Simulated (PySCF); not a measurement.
Compounds:

A. SMILES O1CC(OC(OC)=O)C1
B. `C=Cc1cn([SiH](C)C)nn1`
C. `Cc1nnn([SiH3])c1C1CC1`
D. SMILES C([C@@H](C#N)F)#CC(=O)O

Spectrum 1. 1H NMR (400 MHz, computed): δ 7.97 (s, 1H), 7.37 (m, 1H), 6.02 (m, 1H), 5.64 (m, 1H), 5.54 (sept, 1H), 0.62 (d, 6H). 13C{1H} NMR (computed): δ 153.0 (C), 137.2 (CH), 129.9 (CH), 119.4 (CH2), -1.1 (CH3).

Spectrum 2. 1H NMR (400 MHz, computed): δ 5.29 (s, 3H), 2.56 (s, 3H), 1.97 (m, 1H), 0.97 (m, 2H), 0.69 (m, 2H). 13C{1H} NMR (computed): δ 146.3 (C), 145.9 (C), 13.0 (CH3), 7.7 (CH2), 7.5 (CH).

Spectrum 3. 1H NMR (400 MHz, computed): δ 6.61 (br s, 1H), 5.96 (m, 1H). 13C{1H} NMR (computed): δ 156.5 (C), 116.1 (C), 89.9 (C), 84.8 (C), 69.2 (CH).

Spectrum 4. 1H NMR (400 MHz, computed): δ 6.13 (m, 1H), 4.98 (m, 2H), 4.98 (m, 2H), 4.07 (s, 3H). 13C{1H} NMR (computed): δ 161.9 (C), 80.7 (CH2), 71.6 (CH), 55.8 (CH3).

- geometry from GFN2-xTB
- σ from GIAO-PBE0/pcSseg-1
- run in PySCF 2.14.0 with density-fitted response routines
- one averaged value for each set of equivalent atoms, non-relativistic, no solvent model, one conformer

δ = σ(ref) − σ, references computed at the same level: TMS for 1H and 13C. Splittings of carbon signals by F and P are missing where no couplings were computed. Where no couplings were computed, multiplicities follow the n + 1 count of equivalent neighbours, and m marks all less simple cases (inequivalent or close neighbours, rings, F or P nearby). Acid and N–H amide carbonyl carbons lie up to 10 ppm further downfield in solution (hydrogen bonding). Shifts are as computed. Against solution values, carbons near 30 ppm lie about +3 ppm off and those near 130 ppm about +5 ppm. Of 1211 compounds with measured shifts, 218 miss one by over three times the rms of a fit or turn the order of signals round; such compounds aren't used in these exercises. OH and NH positions are gas-phase values without hydrogen bonding to other molecules.

Problem. Which spectrum belongs to which compound?

Solution. 1–B, 2–C, 3–D, 4–A.

- Spectrum 1 (B): 5 13C signals; δC 137.2 is an alkene CH; δC 119.4 is a terminal =CH2 carbon.
- Spectrum 2 (C): 5 13C signals; δC 13.0 is a methyl carbon on an aromatic ring; δC 7.7 is a three-membered-ring carbon.
- Spectrum 3 (D): 5 13C signals; δC 156.5 is a carboxylic acid carbon; δC 116.1 is a nitrile carbon.
- Spectrum 4 (A): 4 13C signals; δC 161.9 is a carbonate carbon; δC 80.7 is an sp3 CH2 bonded to O.

Cost: 4 timed runs behind this (PBE0/pcSseg-1 NMR shielding; inputs of 11 to 21 atoms) took 13 s to 2.1 min of wall time each, on one thread of Arm Neoverse V1 or Intel Xeon at 2.5 GHz (where recorded). Some hosts were shared, so the times are rough.
